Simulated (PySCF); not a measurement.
C₂H₄F₂Si₂, SMILES F[SiH2][Si@@H](F)C#C. Atoms are numbered in the order given.

```xyz
10

C      2.7981     0.9253     0.2819
C      1.8341     0.1828     0.3268
Si     0.3277    -0.8470     0.4048
F      0.3153    -1.8832    -0.8564
Si    -1.5700     0.5327     0.2823
F     -1.4167     1.5188    -1.0102
H      3.6534     1.5759     0.2400
H      0.3407    -1.6551     1.6540
H     -2.8202    -0.2614     0.1229
H     -1.6624     1.3728     1.5102
```

Geometry optimised at B3LYP-D3(BJ)/def2-SVP. The structure was generated by enumeration; whether it is a known compound was not checked. Other conformers were not sampled.

Level of theory: PBE/def2-TZVP in PySCF.

ESP charges are fitted to the potential on shells at 1.4 to 2.0 van der Waals radii. Atomic charges (e):

```csv
atom,IAO,meta-Löwdin,Mulliken,ESP fit
C1,-0.16,-0.12,-0.13,-0.36
C2,-0.34,-0.29,-0.15,-0.02
Si3,0.91,0.79,0.42,[?]
F4,-0.51,-0.48,-0.28,-0.20
Si5,0.76,0.65,0.34,0.31
F6,-0.52,-0.48,-0.29,[?]
H7,0.21,0.18,0.18,[?]
H8,-0.12,-0.08,-0.03,-0.04
H9,-0.11,-0.08,-0.02,[?]
H10,-0.12,-0.08,-0.03,[?]
```

Problem. Some entries are withheld; supply them. (The exact figures need the calculation; the answer reports its results.)

Solution. 
- Si3, ESP fit: 0.31
- F6, ESP fit: -0.21
- H7, ESP fit: 0.31
- H9, ESP fit: -0.04
- H10, ESP fit: -0.05

Computed Mayer and Wiberg (Löwdin basis) orders of the bonds:
```json
[
 {"bond": "C1–C2", "Mayer": "2.62", "Wiberg": "2.97"},
 {"bond": "C2–Si3", "Mayer": "1.06", "Wiberg": "1.19"},
 {"bond": "Si3–F4", "Mayer": "1.14", "Wiberg": "1.70"},
 {"bond": "Si3–Si5", "Mayer": "0.91", "Wiberg": "1.04"},
 {"bond": "Si5–F6", "Mayer": "1.11", "Wiberg": "1.73"},
 {"bond": "C1–H7", "Mayer": "0.98", "Wiberg": "0.92"},
 {"bond": "Si3–H8", "Mayer": "0.89", "Wiberg": "0.89"},
 {"bond": "Si5–H9", "Mayer": "0.91", "Wiberg": "0.94"},
 {"bond": "Si5–H10", "Mayer": "0.91", "Wiberg": "0.94"}
]
```
